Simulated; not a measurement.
The numbers below are computed, except where a source is named.
U2+, 90 electrons, occupied as [Hg] 5f4 6p5 7s1 (not the ground configuration). Code: a radial shooting solver on a logarithmic mesh with Libxc functionals. Model: Dirac Kohn-Sham, PBEsol, spin-unpolarised, spherical densities, finite nucleus; open shells fill j = l - 1/2 first; Fermi nuclear charge, rms radius 5.8571 fm.

Unscreened Slater integrals over Kohn-Sham orbitals (eV). Large and small components are both included. Empty in this configuration: 5f7/2.

F0(7s1/2,7s1/2): 7.0071
F0(7s1/2,5f5/2): 8.6706
G3(7s1/2,5f5/2): 0.74497
F0(7s1/2,6p3/2): 8.3910
G1(7s1/2,6p3/2): 1.0883
F0(7s1/2,6p1/2): 8.5488
G1(7s1/2,6p1/2): 0.68128
F0(7s1/2,5f7/2): 8.6395
G3(7s1/2,5f7/2): 0.79001
F0(5f5/2,5f5/2): 16.983
F2(5f5/2,5f5/2): 8.2602
F4(5f5/2,5f5/2): 5.3157
F0(5f5/2,6p3/2): 14.306
F2(5f5/2,6p3/2): 6.5423
G2(5f5/2,6p3/2): 4.6800
G4(5f5/2,6p3/2): 3.3922
F0(5f5/2,6p1/2): 15.574
G2(5f5/2,6p1/2): 5.9128
F0(5f5/2,5f7/2): 16.743
F2(5f5/2,5f7/2): 8.1299
F4(5f5/2,5f7/2): 5.2270
G2(5f5/2,5f7/2): 8.1219
G4(5f5/2,5f7/2): 5.2229
G6(5f5/2,5f7/2): 3.8037
F0(6p3/2,6p3/2): 13.021
F2(6p3/2,6p3/2): 7.1339
F0(6p3/2,6p1/2): 13.799
G2(6p3/2,6p1/2): 7.1410
F0(6p3/2,5f7/2): 14.175
F2(6p3/2,5f7/2): 6.5579
G2(6p3/2,5f7/2): 4.7993
G4(6p3/2,5f7/2): 3.4613
F0(6p1/2,6p1/2): 14.808
F0(6p1/2,5f7/2): 15.404
G4(6p1/2,5f7/2): 4.2446
F0(5f7/2,5f7/2): 16.513
F2(5f7/2,5f7/2): 8.0102
F4(5f7/2,5f7/2): 5.1467
F6(5f7/2,5f7/2): 3.7466

The calculation behind this took 0.19 s (wall time) on one thread (processor not recorded).
